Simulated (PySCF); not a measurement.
Species: phosphorus bromide difluoride, BrF2P.
Geometry (PBE0-D3(BJ)/def2-SVP, Å), atoms numbered from 1 in this order:
```xyz
4
BrF2P angstrom
F     -0.6050   -0.3696   -1.2876
P     -0.5007    0.4390    0.0887
F     -0.5875   -0.8216    1.0699
Br     1.7024    0.7660    0.1298
```

Method: core-valence-separated Tamm–Dancoff BHandHLYP/aug-pcX-1 (def2-SVPD on Br, def2-SVPD on P) in PySCF, non-relativistic, gas phase, PBE0-D3(BJ)/def2-SVP geometry. Absolute energies from this functional tend to lie a few eV below measured edges; no shift was applied.

The lowest roots of each edge with f over 0.003 (five at most, numbered afresh; weaker and dark ones are left out), with transition dipoles (au) in the frame of the coordinates:

```csv
root,edge,E (eV),f,μx,μy,μz
1,F,684.84,0.0221,0.0034,0.0315,-0.0178
2,F,684.84,0.0277,0.0044,0.0323,0.0243
3,F,685.49,0.0071,0.0169,0.0001,0.0117
4,F,685.49,0.0111,0.0241,0.0053,-0.0071
5,F,686.64,0.0158,0.0073,-0.0102,0.0280
```

Task: Molecules are fixed in this frame and the field points along (1, 1, 0)/√2. What effective strengths 3 f cos²θ do the roots have (θ between field and μ)?

Result: root 1 (F1/F3): 0.031, root 2 (F1/F3): 0.034, root 3 (F1/F3): 0.007, root 4 (F1/F3): 0.022, root 5 (F1/F3): 0.000. Averaged over all orientations cos²θ is 1/3, which gives f back. For degenerate partners only the sum has meaning, as the program may mix them freely.

 The BHandHLYP/aug-pcX-1 (def2-SVPD on Br, def2-SVPD on P) calculation is non-relativistic and has no spin–orbit coupling, an omission that weighs most on bromine.

Timing: the PySCF run behind this (4 atoms in its input) took 6.4 s of wall time on one thread of Arm Neoverse N1, with a peak memory of 0.5 GiB. The host was shared with other jobs.
